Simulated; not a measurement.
Reactions of C2H5GaS, SMILES `C[CH]1[S][GaH]1`.

Calculated with an electronic-structure code (gas phase, PBE0-D4/def2-TZVP geometries, no zero-point term in ΔE). CBS: MP2 limit from def2 TZ/QZ plus the TZ coupled-cluster correction, frozen cores. This one scheme is used for every species, atoms too. No spin–orbit coupling; open shells (•) take unrestricted orbitals. Spin–orbit coupling would lower the free atoms: a little for C, S; clearly for Ga. For Ga outer-core shells are correlated without core-valence functions, so the limit isn't a true one: a few kJ/mol of doubt a bond, and 10 to 20 or more in all where bonds break to atoms. Scalar relativity is left out up to krypton. One conformer a species, not always the lowest.

**Question.** Order these by ΔE at CCSD(T)/CBS, lowest first. (An estimate is asked.)
A. `C[CH]1[S][GaH]1` + H₂ → `[CH2]1[S][GaH]1` + CH₄
B. `C[CH]1[S][GaH]1` → 2 C• + Ga• + 5 H• + S•
C. `C[CH]1[S][GaH]1` → `[CH2]` (triplet) + `[CH2]1[S][GaH]1`
D. `C[CH]1[S][GaH]1` → `[CH3][Ga]1[CH2][S]1`
E. `C[CH]1[S][GaH]1` + `[OH][Al]([OH])[F]` → `C[O][Al]([OH])[F]` + `[CH2]1[S][GaH]1`
F. `C[CH]1[S][GaH]1` + H₂S → CH₃SH + `[CH2]1[S][GaH]1`

**Answer.** A (-0.65 eV), D (-0.40 eV), F (+0.20 eV), E (+0.70 eV), C (+4.57 eV), B (+31.67 eV).

Largest T1 diagnostic: 0.015, for `[CH2]1[S][GaH]1`.

Wall-clock times of runs on species here (2 to 9 atoms): PBE0-D4/def2-TZVP relaxation (10 runs), 0.15 s to 3.9 min each; PBE0-D4/def2-TZVP vibrational analysis (10 runs), 0.15 s to 4.5 min each. They ran on 2 to 4 threads of various AMD EPYC, Arm Neoverse and Intel Xeon processors (where recorded). Some hosts were shared, so the times are rough. The program was a development build.
